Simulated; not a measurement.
Problem. The mean radii <r> (bohr) of the occupied orbitals of an atom or ion are listed with their occupations. Calculated with a radial shooting solver on a logarithmic mesh with Libxc functionals: Dirac Kohn-Sham, LDA (Slater exchange, Perdew-Zunger correlation), spin-unpolarised, spherical densities, finite nucleus; Fermi nuclear charge, rms radius of each element as measured or else 0.836 A^(1/3) + 0.57 fm.

| orbital | occ. | <r> |
|---|---|---|
| 1s1/2 | 2 | 0.01107 |
| 2s1/2 | 2 | 0.04550 |
| 2p1/2 | 2 | 0.03593 |
| 2p3/2 | 4 | 0.04810 |
| 3s1/2 | 2 | 0.1196 |
| 3p1/2 | 2 | 0.1112 |
| 3p3/2 | 4 | 0.1329 |
| 3d3/2 | 4 | 0.1136 |
| 3d5/2 | 6 | 0.1197 |
| 4s1/2 | 2 | 0.2571 |
| 4p1/2 | 2 | 0.2532 |
| 4p3/2 | 4 | 0.2939 |
| 4d3/2 | 4 | 0.2863 |
| 4d5/2 | 6 | 0.2976 |
| 4f5/2 | 6 | 0.2782 |
| 4f7/2 | 8 | 0.2835 |
| 5s1/2 | 2 | 0.5159 |
| 5p1/2 | 2 | 0.5279 |
| 5p3/2 | 4 | 0.6119 |
| 5d3/2 | 4 | 0.6596 |
| 5d5/2 | 6 | 0.6871 |
| 6s1/2 | 2 | 1.108 |
| 6p1/2 | 2 | 1.208 |
| 6p3/2 | 3 | 1.454 |
| 5f5/2 | 6 | 0.8810 |
| 5f7/2 | 8 | 0.9057 |
| 6d3/2 | 2 | 1.964 |
| 7s1/2 | 1 | 2.625 |
| 7d3/2 | 1 | 5.122 |

Name the element and its charge. Open shells, if any, fill j = l - 1/2 first.

Solution. Z = 105, dubnium, charge +2: Db2+ in [Hg] 5f14 6p5 6d2 7s1 7d1. The 1s radius gives Z: for a bare nucleus <r> = (2 gamma + 1)/(2Z) with gamma = sqrt(1 - (Z/c)^2), 0.01088 bohr for Z = 105, and screening makes it slightly larger (0.01107 here). The occupations add up to 103, and the charge is Z minus that.

Cost: the run behind this took 0.25 s on one thread (processor not recorded).
